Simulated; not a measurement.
The numbers below are computed, except where a source is named.
Species: Ds. Configuration: [Hg] 5f14 6p5 6d9 7s1 7d1 (a chosen configuration; the ground configuration is not known).

Code: a radial shooting solver on a logarithmic mesh with Libxc functionals. Model: Dirac Kohn-Sham, PBE, spin-unpolarised, spherical densities, point nucleus; open shells fill j = l - 1/2 first.

Energy parts (eV):
| part | energy |
|---|---|
| total | -1229760.01 |
| kinetic | 1757336.26 |
| electron-nucleus | -3408444.24 |
| Hartree | 439844.09 |
| exchange-correlation | -18496.11 |

Orbitals (lengths in bohr, moments of r in powers of bohr; <r^-3> diverges for s and p1/2):
orbital  occ.  eigenvalue (eV)  <r^-3>  small-component weight
1s1/2       2        -183498.3       -                1.99e-01
2s1/2       2        -36960.81       -                4.89e-02
2p1/2       2        -35772.08       -                4.90e-02
2p3/2       4        -25938.67   69060                3.74e-02
3s1/2       2        -9844.046       -                1.71e-02
3p1/2       2        -9318.618       -                1.71e-02
3p3/2       4        -6949.769   18600                1.36e-02
3d3/2       4        -6208.153    3366                1.35e-02
3d5/2       6        -5796.552    2276                1.28e-02
4s1/2       2        -2781.607       -                6.62e-03
4p1/2       2        -2536.254       -                6.50e-03
4p3/2       4        -1866.555    5404                5.17e-03
4d3/2       4        -1508.070   953.1                4.94e-03
4d5/2       6        -1398.493   621.7                4.66e-03
4f5/2       6        -927.4538   168.0                4.31e-03
4f7/2       8        -895.4776   152.7                4.20e-03
5s1/2       2        -709.2084       -                2.47e-03
5p1/2       2        -603.0321       -                2.35e-03
5p3/2       4        -414.5706    1512                1.81e-03
5d3/2       4        -266.4963   238.9                1.57e-03
5d5/2       6        -239.7007   152.4                1.46e-03
6s1/2       2        -127.3150       -                7.08e-04
6p1/2       2         -90.7903       -                6.08e-04
5f5/2       6         -67.0260   29.29                1.03e-03
5f7/2       8         -61.6559   26.07                9.85e-04
6p3/2       3         -53.5620   276.9                4.05e-04
6d3/2       4         -14.5012   25.62                2.20e-04
7s1/2       1         -13.8167       -                1.08e-04
6d5/2       5         -11.7685   14.98                1.88e-04
7d3/2       1          -0.7185  0.2333                3.49e-06
7d5/2       0          -0.6920  0.1591                3.39e-06

The highest occupied level is 7d3/2 at -0.719 eV. Summed over all electrons, <r^2> = 188.9 bohr^2, which gives a Langevin (diamagnetic) susceptibility term of -150 x 10^-6 cm^3/mol. The density falls to 0.001 e/bohr^3 at r = 4.18 bohr.

The run behind this took 0.29 s of wall time on one thread (processor not recorded).
